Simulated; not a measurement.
Series CuX(CNMe): r2SCAN-D4/def2-TZVPD single points on relaxed structures, gas phase. A negative affinity means that the extra electron isn't bound at that geometry and level; within about 0.2 eV of zero the sign isn't settled. Binding counts from free atoms in the multiplicity of their measured ground term, without zero-point energy. Names give formal oxidation states. The structures are stationary points that may keep the symmetry of their start. Remarks come from the PBE and PBE0 runs and from stability tests at other levels; not every state was tested. A HOMO above zero means that the electron is unbound at that level and held by the basis, or that self-interaction error raises the level; the energy of removing that electron tells which. HOMO above LUMO (over both spins in singlets and doublets, within one spin in higher multiplets; at PBE or PBE0), or a gap under 0.15 eV within one spin, warns that the state may not be the lowest or that an electron is smeared out.

**Question.** Estimate the order by binding per atom (eV), lowest first.
A. Cu(CNMe)Cl (C2H3ClCuN) (singlet)
B. Cu(CNMe)(SH) (C2H4CuNS) (singlet)
C. Cu(CNMe)F (C2H3CuFN) (singlet)
D. Cu(CNMe)H (C2H4CuN) (singlet)

**Answer.** D (3.78), B (3.85), A (3.99), C (4.07).

In full:

| species | atoms | state | geometry | HOMO (eV) | LUMO (eV) | gap (eV) | vertical EA (eV) | binding per atom (eV) | point group (within 0.1 Å) | remarks |
| --- | --- | --- | --- | --- | --- | --- | --- | --- | --- | --- |
| Cu(CNMe)F (C2H3CuFN) | 8 | singlet | PBE-D4/def2-SVP | -5.97 | -1.97 | 4.00 | -0.36 | 4.07 | C3v | HOMO above zero (-1 doublet), gap within one spin near zero at PBE or PBE0 (-1 doublet) |
| Cu(CNMe)H (C2H4CuN) | 8 | singlet | PBE0-D4/def2-SVP | -5.09 | -1.75 | 3.34 | -0.44 | 3.78 | C3v | HOMO above zero (-1 doublet), gap within one spin near zero at PBE or PBE0 (-1 doublet) |
| Cu(CNMe)Cl (C2H3ClCuN) | 8 | singlet | r2SCAN-D4/def2-SVP | -6.07 | -2.06 | 4.01 | -0.26 | 3.99 | C3v | HOMO above zero (-1 doublet), gap within one spin near zero at PBE or PBE0 (-1 doublet) |
| Cu(CNMe)(SH) (C2H4CuNS) | 9 | singlet | r2SCAN-D4/def2-SVP | -4.96 | -2.02 | 2.95 | -0.23 | 3.85 | – | HOMO above zero (-1 doublet), gap within one spin near zero at PBE or PBE0 (-1 doublet) |
| Cu(CNMe)(OH) (C2H4CuNO) | 9 | singlet | PBE0-D4/def2-SVP | -5.12 | -1.69 | 3.43 | -0.49 | 4.00 | – | HOMO above zero (-1 doublet), gap within one spin near zero at PBE or PBE0 (-1 doublet) |

The gap (eV) runs from 2.95 (Cu(CNMe)(SH)) to 4.01 (Cu(CNMe)Cl). The vertical EA (eV) runs from -0.49 (Cu(CNMe)(OH)) to -0.23 (Cu(CNMe)(SH)).

Wall time of the runs, where recorded: PBE0-D4/def2-TZVP single point (5 runs, 8 to 9 atoms), 2 to 4.4 s each; PBE-D4/def2-SVP relaxation (8 atoms), 4.9 s; PBE0-D4/def2-SVP relaxation (2 runs, 8 to 9 atoms), 7 to 15 s each; r2SCAN-D4/def2-SVP relaxation (2 runs, 8 to 9 atoms), 15 s each; r2SCAN-D4/def2-TZVPD single point (10 runs, 8 to 9 atoms), 4.1 to 67 s each. They ran on 4 threads of Arm Neoverse V1. Launch command: `dft run in.yaml --threads 4 --pin off --events-out ev --progress --plain --max-ram 3916MiB`. Each time covers all that its run computed. The hosts were shared, so the times are rough. The program was a development build.
